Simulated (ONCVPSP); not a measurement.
## Plane-wave convergence, ONCV potential for plutonium

- Element: Pu
- Generator: ONCVPSP 4.0.1
- Type: optimised norm-conserving Vanderbilt (ONCV)
- Functional: PBEsol
- Relativity: scalar-relativistic
- Frozen core: [Xe] 4f14 5d10
- Valence charge: 16
- Reference configuration: 5f6 6s2 6p6 6d0.5 7s1.5
- Partial waves: 6s+7s: rc 2.35 bohr, ncon 4, nbas 9, qcut 5.2 1/bohr, 2 projectors; 6p: rc 1.80 bohr, ncon 4, nbas 8, qcut 5.3 1/bohr, 2 projectors, debl 0.8 Ha; 6d: rc 4.00 bohr, ncon 4, nbas 8, qcut 3.2 1/bohr, 1 projector; 5f: rc 1.70 bohr, ncon 4, nbas 9, qcut 11.8 1/bohr, local
- Local potential: the f channel
- Core correction: none

In the p channel the program set the typed energies aside and used -0.814, 0.250 Ha.

**Question.** For each optimised wave give the share of its norm inside rc, the residual kinetic energy above qcut (Ha) and the cutoffs (Ha) for errors of 10, 1, 0.1 and 0.01 mHa per electron.

**Answer.**

```json
{"wave": "6s", "norm inside rc": "0.965", "residual KE": "3.6e-06", "10 mHa": "6.8", "1 mHa": "9.4", "0.1 mHa": "11.2", "0.01 mHa": "13.1"}
{"wave": "7s", "norm inside rc": "0.072", "residual KE": "4.2e-06", "10 mHa": "4.7", "1 mHa": "8.7", "0.1 mHa": "10.9", "0.01 mHa": "13.1"}
{"wave": "6p", "norm inside rc": "0.564", "residual KE": "7.4e-04", "10 mHa": "9.9", "1 mHa": "13.8", "0.1 mHa": "50.6", "0.01 mHa": "63.8"}
{"wave": "p projector 2", "norm inside rc": "0.098", "residual KE": "3.2e-04", "10 mHa": "8.0", "1 mHa": "12.4", "0.1 mHa": "20.9", "0.01 mHa": "58.8"}
{"wave": "6d", "norm inside rc": "0.640", "residual KE": "1.6e-05", "10 mHa": "2.8", "1 mHa": "3.7", "0.1 mHa": "4.6", "0.01 mHa": "6.2"}
{"wave": "5f", "norm inside rc": "0.731", "residual KE": "3.0e-06", "10 mHa": "38.5", "1 mHa": "46.3", "0.1 mHa": "53.0", "0.01 mHa": "59.2"}
```

The occupied waves need 46 Ha and 53 Ha for 1 and 0.1 mHa. Note: ghosts flagged at negative energy: s at -164.8 eV, d at -4.5 eV, p at -4.6 eV; no localised positive-energy state flagged. A true bound ghost makes a file unfit for plane-wave use. 2 of 4 tests not solved or not reliable.

Cost: the ONCVPSP run behind this took 4.6 s of wall time on one thread (processor not recorded).
